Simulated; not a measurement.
Neutral roentgenium, configuration [Rn] 5f14 6d10 7s1 (a chosen configuration; the ground configuration is not known). All-electron calculation, scalar-relativistic Kohn-Sham, LDA (Slater exchange, Perdew-Wang correlation), spin-polarised, spherical densities, finite nucleus; open shells are filled with parallel spins first (spin-orbit coupling, left out, can overturn this in heavy ions); Fermi nuclear charge, rms radius 6.05 fm (estimated from 0.836 A^(1/3) + 0.57 fm). Program: a radial shooting solver on a logarithmic mesh with Libxc functionals.

Radial electron density D(r) = 4 pi r^2 rho(r):

```
   r/bohr * D(r) (the largest magnitude, 231, reaches the edge; | marks zero)
  0.00115 |                *
 0.001571 |                      *
 0.002146 |                            *
 0.002932 |                                  *
 0.004005 |                                       *
 0.005471 |                                         *
 0.007475 |                                       *
  0.01021 |                                   *
  0.01395 |                                  *
  0.01906 |                                         *
  0.02604 |                                                    *
  0.03557 |                                                     *
   0.0486 |                                             *
  0.06639 |                                             *
   0.0907 |                                                      *
   0.1239 |                                           *
   0.1693 |                                     *
   0.2313 |                                         *
   0.3159 |                        *
   0.4316 |                *
   0.5897 |               *
   0.8056 |        *
    1.101 |    *
    1.503 |  *
    2.054 |*
    2.806 *
    3.834 *
    5.237 *
    7.155 *
```

D(r) has 5 maxima, at r = 0.00538, 0.0315, 0.0914, 0.215, 0.498 bohr, and minima at 0.0125, 0.0561, 0.156, 0.411 bohr, inside which lie 1.78, 10.53, 30.22, 62.74 electrons.

The calculation behind this took 4.9 s of wall time on one thread (processor not recorded).
